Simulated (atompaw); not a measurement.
PBE PAW (atompaw) dataset for Po, scalar-relativistic all-electron reference.

* Element: Po (Z = 84)
* Generator: atompaw 4.2.0.5
* Type: PAW
* Functional: PBE
* Relativity: scalar-relativistic
* Frozen core: [Xe] 4f14
* Valence charge: 16
* Reference configuration: 5d10 6s2 6p4
* Partial waves: 6s (bound): rc 2.40 bohr; 6s channel at 0.05 Ry: rc 1.95 bohr; 6p (bound): rc 2.40 bohr; 6p channel at 4.85 Ry: rc 2.40 bohr; 5d (bound): rc 1.40 bohr; 5d channel at 0.65 Ry: rc 1.40 bohr
* Local potential: ultrasoft scheme with l = 3 at -0.5 Ry, radius 2.00 bohr
* Core correction: smooth core density matched at 1.60 bohr
* Augmentation charge: sinc compensation charge, radius 2.20 bohr; PAW radius 2.40 bohr; waves and projectors: custom rrkj gramschmidtortho

All-electron outer shells of the reference configuration (PBE, scalar-relativistic, ld1.x):

```
shell  level (eV)  outermost node (bohr)  outermost maximum (bohr)
   5s     -171.91                   0.43                      0.76
   5p     -106.19                   0.47                      0.83
   5d      -33.23                   0.50                      0.99
   6s      -16.91                   0.96                      1.79
   6p       -5.62                   1.11                      2.30
```

Question: Estimate the cutoffs (Ry, on a coarse ladder) from which the occupation-weighted sum of valence levels, in a spherical-Bessel basis at the reference potential, stays within 10 and 1 mRy of its value at 400 Ry.

Answer: 70 Ry and 140 Ry.

Question: Does the potential have ghost states?

Answer: Ghost state, extra bound levels that the all-electron valence spectrum of the same l lacks: s at -44.4 eV. A true bound ghost makes a file unfit for plane-wave use.

Question: Is the overlap operator S = 1 + Σ q|β⟩⟨β| positive definite (Bessel basis up to 400 Ry)?

Answer: Yes: its lowest eigenvalue is 0.22 (s channel).

Question: Which valence shell sets the plane-wave cutoff?

Answer: 5d: its level needs 70 Ry to come within 1 mRy, against 8 Ry for 6s.

Time and hardware: the atompaw run behind this took 7 s (wall time) on one thread (processor not recorded).
